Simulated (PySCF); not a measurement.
C5H8NOSi (doublet state).
Cartesian coordinates in Å at the GFN2-xTB level; atoms count from 1:
```
atom  x, y, z in Å
N1     0.7440    3.5659   -0.1928
C2     0.4048    2.4607   -0.0680
C3     0.0891    1.1464    0.0653
C4    -1.3032    0.6302   -0.0200
C5    -1.2440   -0.8504   -0.4109
C6    -0.1147   -1.5353    0.3655
Si7    1.2885   -0.2568    0.4482
O8     2.3609   -0.5670   -0.7318
H9    -1.7642    0.7259    0.9720
H10   -1.9151    1.2148   -0.7125
H11   -2.2056   -1.3331   -0.2287
H12   -1.0321   -0.9170   -1.4798
H13    0.1712   -2.4675   -0.1146
H14   -0.4566   -1.7864    1.3694
H15    1.9577   -0.0937    1.7374
H16    3.0116    0.0724   -1.0101
```

The hyperfine couplings belong to this conformer and change with its torsions.

Identity: `N#C[C]1CCC[Si@H]1O` [radical].

Theory: UKS B3LYP, pcH-1 on C H N O Si, non-relativistic, mean-field spin-orbit, GIAO (PySCF). The structure is a single GFN2-xTB conformer in the gas phase; no vibrational or solvent corrections. A GFN2-xTB geometry isn't a minimum of the functional, and hyperfine couplings can be far from their values at a DFT geometry. The SCF solution wasn't tested for stability.

Principal values of hyperfine tensors in MHz (contact, dipolar and spin–orbit terms together), for some of the nuclei:

```
atom  isotope      A1      A2      A3
  H9       1H  124.28  126.84  136.28
  C3      13C    4.00    5.03  188.21
  C2      13C  -73.90  -55.37  -32.59
 H10       1H   37.02   38.39   47.27
 Si7     29Si   22.90   24.56   29.08
 H15       1H   11.57   12.79   18.50
  C5      13C    9.53    9.98   13.89
  N1      14N   -9.30   -5.30   41.81
```

Problem. Split each tensor into its isotropic and traceless parts, and turn a_iso into mT with g = 2.0031.

Solution. a_iso = (A1 + A2 + A3)/3, Ti = Ai − a_iso; 1 mT corresponds to 28.036 MHz. The tensors hold a spin–orbit part: the run splits a_iso into a_FC + a_SO, and T includes its anisotropic share.

```tsv
atom	a_iso (MHz)	a_FC	a_SO	a_iso (mT)	T1	T2	T3
H9	129.13	129.13	0.00	4.606	-4.86	-2.29	7.15
C3	65.75	65.82	-0.07	2.345	-61.74	-60.72	122.46
C2	-53.95	-53.97	0.02	-1.924	-19.95	-1.42	21.36
H10	40.90	40.89	0.00	1.459	-3.87	-2.50	6.38
Si7	25.51	25.54	-0.03	0.910	-2.61	-0.96	3.57
H15	14.28	14.28	0.00	0.509	-2.72	-1.50	4.21
C5	11.13	11.13	0.00	0.397	-1.61	-1.15	2.76
N1	9.07	9.08	-0.01	0.324	-18.37	-14.37	32.74
```

Problem. What spin density at the nucleus of Si7 lies behind its contact coupling (g_N = -1.11058)?

Solution. a_FC = 800.24 MHz bohr³ × g_N × ρ(0)/(2S). With a_FC = 25.54 MHz and 2S = 1, ρ(0) = -0.02874 bohr⁻³. The nuclear moment is negative, so coupling and spin density have opposite signs.

Problem. C4 (13C, g_N = 1.40482) isn't in the table. Its spin density at the nucleus is -0.02254 bohr⁻³. What is its contact coupling?

Solution. By the same relation, a_FC = -25.3 MHz. Its full tensor has the principal values -27.80, -25.37, -22.80 MHz.

Problem. Which nucleus of the table has the largest anisotropic coupling, and what is its form?

Solution. C3: -61.7, -60.7, 122.5 MHz, axial, in the ratio −1:−1:+2, the form that spin in one p orbital centred on that nucleus gives.

Problem. What first-order splitting does C2 cause when the field lies along A1, A2 or A3 of its tensor (g taken as isotropic, no quadrupole term)?

Solution. 2 lines (I = 1/2), spaced by |A_i|/(g × 13.996): 2.64, 1.97, 1.16 mT along the axes of A1, A2 and A3.

Timing: the PySCF run behind this (16 atoms in its input) needed 1.7 min of wall time on one thread of Arm Neoverse V2, with a peak memory of 0.96 GiB. The host was shared with other jobs.
